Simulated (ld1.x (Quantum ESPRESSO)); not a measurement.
**polonium (Po) TM: all-electron and pseudo phase curves**

polonium, norm-conserving Troullier–Martins (Kleinman–Bylander form), made with ld1.x (Quantum ESPRESSO) 7.5 (LDA (PZ), non-relativistic). Core [Xe] 4f14 5d10, reference 6s1.75 6p4.25. Waves: 6p (bound): rc 2.20 bohr; 6s (bound): rc 1.90 bohr. Local part: the s channel. Core correction: none.

The phase is arctan(r·u′/u) with u = r·R(r), unwrapped; energies in Ry, scanned from -3 to 5 Ry. A pole is an energy at which the radial function vanishes at the test radius. The pseudo phase is shifted by a multiple of π to meet the all-electron one at the reference energy, and phase errors are pseudo minus all-electron; the curves can meet again beyond the range given. Levels narrower than the energy grid can be missing from the lists of poles.

```
channel  radius (bohr)  reference energy (Ry)  poles, all-electron  poles, pseudo  unbroken range about the reference energy with phases within 0.05 rad  phase error 1 Ry above the reference energy (rad)
      s           2.40                  -1.00                 1.21           1.09                                                              below 2.8                                             -0.005
      p           2.40                  -0.44                 2.59           2.39                                                              below 4.3                                             -0.007
```

Phases in the p channel:

| E (Ry) | all-electron | pseudo |
| --- | --- | --- |
| -3.00 | 1.264 | 1.260 |
| -2.76 | 1.243 | 1.239 |
| -2.52 | 1.218 | 1.214 |
| -2.28 | 1.188 | 1.183 |
| -2.04 | 1.149 | 1.145 |
| -1.80 | 1.099 | 1.094 |
| -1.56 | 1.031 | 1.027 |
| -1.32 | 0.936 | 0.932 |
| -1.08 | 0.795 | 0.792 |
| -0.84 | 0.576 | 0.574 |
| -0.60 | 0.235 | 0.235 |
| -0.36 | -0.215 | -0.215 |
| -0.12 | -0.636 | -0.638 |
| 0.12 | -0.928 | -0.932 |
| 0.36 | -1.114 | -1.120 |
| 0.60 | -1.236 | -1.243 |
| 0.84 | -1.320 | -1.329 |
| 1.08 | -1.382 | -1.391 |
| 1.32 | -1.429 | -1.439 |
| 1.56 | -1.466 | -1.478 |
| 1.80 | -1.497 | -1.509 |
| 2.04 | -1.523 | -1.537 |
| 2.28 | -1.545 | -1.560 |
| 2.52 | -1.565 | -1.582 |
| 2.76 | -1.583 | -1.602 |
| 3.00 | -1.600 | -1.621 |
| 3.24 | -1.616 | -1.640 |
| 3.48 | -1.631 | -1.659 |
| 3.72 | -1.646 | -1.678 |
| 3.96 | -1.661 | -1.699 |
| 4.20 | -1.677 | -1.721 |
| 4.44 | -1.692 | -1.746 |
| 4.68 | -1.710 | -1.775 |
| 4.92 | -1.728 | -1.809 |

The calculation behind this needed 2.3 s of wall time on one thread (processor not recorded).
